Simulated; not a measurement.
All-electron atom: Mg+ in [Ne] 3s1.

Calculated with a radial shooting solver on a logarithmic mesh with Libxc functionals: non-relativistic Kohn-Sham, exchange-only B88, spin-polarised, spherical densities, point nucleus; open shells are filled with parallel spins first.

Energy parts (eV):
total: -5425.514
kinetic: 5425.514
electron-nucleus: -12923.856
Hartree: 2503.695
exchange: -430.866

Orbitals (lengths in bohr, moments of r in powers of bohr; r(90%) holds 90 % of the orbital's charge):
orbital  occ.  eigenvalue (eV)     <r>    <r^2>  r(90%)
1s up       1        -1266.286  0.1309  0.02309   0.234
1s down     1        -1266.216  0.1309  0.02309   0.234
2s up       1         -87.2976  0.6998   0.5902    1.11
2s down     1         -87.1568  0.6985   0.5874    1.11
2p up       3         -54.5595  0.6903   0.6134    1.18
2p down     3         -54.3904  0.6868   0.6050    1.17
3s up       1         -11.5821   2.792    8.974    4.21
3p up       0          -7.2449   3.459    13.90    5.28

The highest occupied level is 3s up at -11.582 eV. Summed over all electrons, <r^2> = 13.85 bohr^2, which gives a Langevin (diamagnetic) susceptibility term of -11 x 10^-6 cm^3/mol. The density falls to 0.001 e/bohr^3 at r = 3.81 bohr. The electron density at the nucleus is 1097 e/bohr^3. For comparison, the ionisation energy in NIST's Atomic Spectra Database is 15.035 eV (measured). In exact Kohn-Sham theory the highest level is minus the ionisation energy, but local and semilocal functionals leave it too shallow, through self-interaction and a potential that decays too fast; potentials with the right tail come closer.

The calculation behind this took 0.13 s on one thread (processor not recorded).
